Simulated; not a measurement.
`C=COC=O` and `O=C[O][GeH3]` differ in one atom or group.

PBE0-D4/def2-TZVP geometries, multiplicity 1. Each molecule was computed in one conformer, which needn't be the lowest.

Scalar relativity is left out up to krypton.

| property | `C=COC=O` |
| --- | --- |
| HOMO–LUMO gap (PBE/def2-TZVPP) / eV | 4.70 |
| LUMO energy (ωB97M-V/def2-TZVPP) / eV | 1.56 |
| HOMO energy (B3LYP/def2-TZVPP) / eV | -7.43 |
| HOMO energy (ωB97M-V/def2-TZVPP) / eV | -9.88 |
| HOMO energy (PBE0/def2-TZVPP) / eV | -7.64 |
| size of the dipole moment (B3LYP/def2-TZVPP) / D | 1.72 |

**Question.** What does the change do to each property? (An estimate is asked.)

**Answer.** The calculation gave: 
```json
{"property": "HOMO–LUMO gap (PBE/def2-TZVPP) / eV", "`O=C[O][GeH3]`": "5.52", "shift": "0.82"}
{"property": "LUMO energy (ωB97M-V/def2-TZVPP) / eV", "`O=C[O][GeH3]`": "1.86", "shift": "0.30"}
{"property": "HOMO energy (B3LYP/def2-TZVPP) / eV", "`O=C[O][GeH3]`": "-8.11", "shift": "-0.68"}
{"property": "HOMO energy (ωB97M-V/def2-TZVPP) / eV", "`O=C[O][GeH3]`": "-10.79", "shift": "-0.91"}
{"property": "HOMO energy (PBE0/def2-TZVPP) / eV", "`O=C[O][GeH3]`": "-8.35", "shift": "-0.71"}
{"property": "size of the dipole moment (B3LYP/def2-TZVPP) / D", "`O=C[O][GeH3]`": "1.76", "shift": "0.04"}
```

With PBE0 the HOMO falls by 0.71 eV and the LUMO rises by 0.68 eV, so the gap widens by about 1.39 eV. PBE moves the HOMO by -0.21 eV and ωB97M-V by -0.91 eV. The zero-point energy changes by -50.8 kJ/mol with -3 modes. Dipoles are sizes alone; their direction can turn.

B3LYP here is the variant with VWN-RPA as its local correlation; programs differ in this.

Positive LUMOs are unbound, so they and the gaps depend on the basis.

Wall-clock times of runs on species here (8 to 9 atoms): PBE0-D4/def2-TZVPP single point (2 runs), 2 to 3 s each; B97M-V/def2-TZVPP single point (2 runs), 5.5 to 11 s each; wB97M-V/def2-TZVPP single point (2 runs), 6.5 to 12 s each; PBE0-D4/def2-TZVP relaxation (2 runs), 21 to 28 s each; PBE0-D4/def2-TZVP vibrational analysis (2 runs), 85 s to 2.3 min each. They ran on 2 threads of Arm Neoverse V1 or Intel Xeon 6975P-C. The hosts were shared, so the times are rough. The program was a development build.
